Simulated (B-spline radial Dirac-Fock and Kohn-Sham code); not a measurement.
# Auger decay of the 4d3/2 hole in Es⁴⁺

System: einsteinium as Es⁴⁺, 1s2 2s2 2p6 3s2 3p6 3d10 4s2 4p6 4d10 4f14 5s2 5p6 5d10 5f9 6s2 6p6.

These are calculated numbers from a radial B-spline solver; the model is independent-particle rates on relativistic LDA orbitals of the hole state (multipoles up to L = 3, Coulomb Auger matrix elements, transition energies from Dirac-Fock). Kinetic energies are configuration averages from the vacuum level; the two-hole energies are estimated from single-hole states.

```csv
transition,kinetic energy (eV),width (meV),share (%)
N4-N6O2,26.94,773,12.7
N4-N6O3,118.4,882,14.5
N4-N6O4,242.2,884,14.6
N4-N6O5,256.0,922,15.2
N4-N7O4,258.8,931,15.3
N4-N6P1,338.4,176,2.9
N4-N6P2,367.2,140,2.3
N4-N6P3,385.2,138,2.3
N4-O3O4,541.6,123,2.0
N4-O4O5,677.6,160,2.6
```

Coster-Kronig rates are the weakest part of this model and often come out 1.5 to 2.5 times too large. The listed channels hold 84 % of the non-radiative rate. Summed by principal shells, of 6.07 eV in all: NNO 77.9 %, NOO 13.1 %, NNP 7.9 %, NOP 1.0 %.
